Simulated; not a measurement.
Bk0.25+, configuration [Rn] 5f(up 4.5, down 4.5) 7s(up 1, down 0.75) (fractional occupations, a model configuration).

Calculated with a radial shooting solver on a logarithmic mesh with Libxc functionals: scalar-relativistic Kohn-Sham, r2SCAN, spin-polarised, spherical densities, finite nucleus; meta-GGA in the generalised Kohn-Sham scheme; Fermi nuclear charge, rms radius 5.82 fm (estimated from 0.836 A^(1/3) + 0.57 fm).

Energy parts (eV):
total: -872175.17
kinetic: 1048979.54
electron-nucleus: -2229115.59
Hartree: 322110.93
exchange-correlation: -14150.06

Orbitals (lengths in bohr, moments of r in powers of bohr; r(90%) holds 90 % of the orbital's charge):
| orbital | occ. | eigenvalue (eV) | <r^4> | r(90%) |
|---|---|---|---|---|
| 1s up | 1 | -132203.5 | 1.472e-07 | 0.0235 |
| 1s down | 1 | -132203.5 | 1.472e-07 | 0.0235 |
| 2s up | 1 | -25273.24 | 0.00001960 | 0.0828 |
| 2s down | 1 | -25273.24 | 0.00001960 | 0.0828 |
| 2p up | 3 | -20589.76 | 0.00001889 | 0.0819 |
| 2p down | 3 | -20589.76 | 0.00001889 | 0.0819 |
| 3s up | 1 | -6505.472 | 0.0006881 | 0.201 |
| 3s down | 1 | -6505.472 | 0.0006881 | 0.201 |
| 3p up | 3 | -5217.415 | 0.0008569 | 0.212 |
| 3p down | 3 | -5217.415 | 0.0008569 | 0.212 |
| 3d up | 5 | -4185.320 | 0.0006682 | 0.200 |
| 3d down | 5 | -4185.320 | 0.0006682 | 0.200 |
| 4s up | 1 | -1717.560 | 0.01351 | 0.420 |
| 4s down | 1 | -1717.558 | 0.01351 | 0.420 |
| 4p up | 3 | -1296.429 | 0.01924 | 0.459 |
| 4p down | 3 | -1296.427 | 0.01924 | 0.459 |
| 4d up | 5 | -901.4954 | 0.02385 | 0.486 |
| 4d down | 5 | -901.4927 | 0.02385 | 0.486 |
| 4f up | 7 | -495.1974 | 0.02533 | 0.495 |
| 4f down | 7 | -495.1953 | 0.02533 | 0.495 |
| 5s up | 1 | -391.4200 | 0.2307 | 0.850 |
| 5s down | 1 | -391.4186 | 0.2307 | 0.850 |
| 5p up | 3 | -258.5569 | 0.3846 | 0.967 |
| 5p down | 3 | -258.5561 | 0.3846 | 0.966 |
| 5d up | 5 | -125.4043 | 0.7587 | 1.15 |
| 5d down | 5 | -125.4012 | 0.7587 | 1.15 |
| 5f up | 4.5 | -5.0949 | 10.27 | 2.03 |
| 5f down | 4.5 | -5.0814 | 10.06 | 2.03 |
| 6s up | 1 | -57.1650 | 5.771 | 1.90 |
| 6s down | 1 | -57.1649 | 5.766 | 1.90 |
| 6p up | 3 | -26.1699 | 15.84 | 2.45 |
| 6p down | 3 | -26.1595 | 15.63 | 2.44 |
| 7s up | 1 | -5.3690 | 465.7 | 5.75 |
| 7s down | 0.75 | -5.0801 | 497.4 | 5.85 |

The highest occupied level is 7s down at -5.080 eV. The spin density at the nucleus is 54.62 e/bohr^3 (1s 0.24, 2s 0.08, 3s 0.07, 4s -0.02, 5s 0.25, 6s 0.89, 7s 53.12). The electron density at the nucleus is 1.054e+07 e/bohr^3 (large components only). The density falls to 0.001 e/bohr^3 at r = 5.00 bohr. Summed over all electrons, <r^2> = 86.82 bohr^2, which gives a Langevin (diamagnetic) susceptibility term of -68.8 x 10^-6 cm^3/mol.

Timing: the calculation behind this needed 0.31 s of wall time on one thread (processor not recorded).
